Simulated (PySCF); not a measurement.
Ga(H)2(OH)(MeCN) (C₂H₆GaNO), SMILES CC#N.[OH][GaH2] (of its parts, which are bonded in the computed structure), neutral, multiplicity 1.

Geometry: PBE-D3(BJ)/def2-SVP. The structure was generated by enumeration; whether it is a known compound was not checked.

Computed with C-PCM-ωB97X/def2-SVP (PySCF).

The values are the electrostatic part of the solvation free energy, E(continuum) − E(gas) at the gas-phase geometry, in a cavity of scaled van der Waals radii (PySCF's table); cavitation and dispersion terms are not included. A continuum can't describe solvent molecules that bind to the metal. In vacuum the orbital gap is 11.37 eV. The dipole moment in vacuum is 7.60 D.

```tsv
solvent	ε	ΔG(elec) (kcal/mol)	dipole (D)	gap (eV)
water	78.36	(withheld)	(withheld)	(withheld)
toluene	2.37	-7.4	8.32	12.00
acetone	20.49	-12.9	8.87	12.42
```

**Question.** What belongs in the gaps? (Estimate from the structure and the level; the computed values follow.)

**Answer.** 
- water, ΔG(elec) (kcal/mol): -13.5
- water, dipole (D): 8.93
- water, gap (eV): 12.46
